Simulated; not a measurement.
`BC=NB` + `N=C(O)Cl` → `BOC(=N)Cl` + `BN=C` at 500 K and 1 bar (ligand exchange at a B–C bond).

Computed with an electronic-structure code on PBE0-D4/def2-TZVP structures; ΔE is electronic, products minus reactants. CBS: MP2 limit from def2 TZ/QZ plus the TZ coupled-cluster correction, frozen cores. Each species was taken in one conformer, which may not be the lowest.

| species | CCSD(T)/CBS energy (Eh) | H − E (kJ/mol) | S (J/(mol·K)) |
| --- | --- | --- | --- |
| `BC=NB` | -145.31327 | 200.9 | 349.7 |
| `N=C(O)Cl` | -628.89533 | 125.8 | 318.6 |
| `BOC(=N)Cl` | -654.30551 | 163.7 | 366.7 |
| `BN=C` | -119.93970 | 162.4 | 290.1 |

H − E and S are ideal-gas, rigid-rotor, harmonic terms from PBE0-D4/def2-TZVP, for one conformer and one mirror image of each species. 1 Eh = 2625.50 kJ/mol, R = 8.31446 J/(mol·K).

Problem. By hand: ΔE, ΔH, ΔS and ΔG.

Solution. ΔE = (-654.30551) + (-119.93970) − (-145.31327) − (-628.89533) = -0.03661 Eh = -96.1 kJ/mol. Δ(H − E) = 163.7 + 162.4 − 200.9 − 125.8 = -0.6, so ΔH = -96.7 kJ/mol. ΔS = 366.7 + 290.1 − 349.7 − 318.6 = -11.5 J/(mol·K). ΔG = -96.7 − 500 × (-11.5)/1000 = -91.0 kJ/mol.

Problem. By hand: the equilibrium constant, and the temperature at which ΔG would vanish if ΔH and ΔS stayed fixed.

Solution. log₁₀ K = −ΔG/(RT ln 10) = 9.5. ΔG = 0 at ΔH/ΔS = 8409 K, far beyond where these terms or the molecules hold.

The number of gas molecules stays the same, so ΔS is small and ΔH decides. A doubt of 5 kJ/mol in ΔE shifts log₁₀ K by 0.5 here. Other conformers and mirror images would add mixing entropy, several J/(mol·K) or more a flexible species. These are equilibria of isolated gas molecules and say nothing of rates. Largest T1 diagnostic: 0.017 (customary marks: 0.02 for closed shells, 0.045 for open ones).

Wall-clock times of runs on species here (6 to 9 atoms): PBE0-D4/def2-TZVP relaxation (4 runs), 8 to 73 s each; PBE0-D4/def2-TZVP vibrational analysis (4 runs), 40 s to 3.9 min each. They ran on 2 threads of Arm Neoverse N1 or Arm Neoverse V1. The hosts were shared, and the program was a development build.
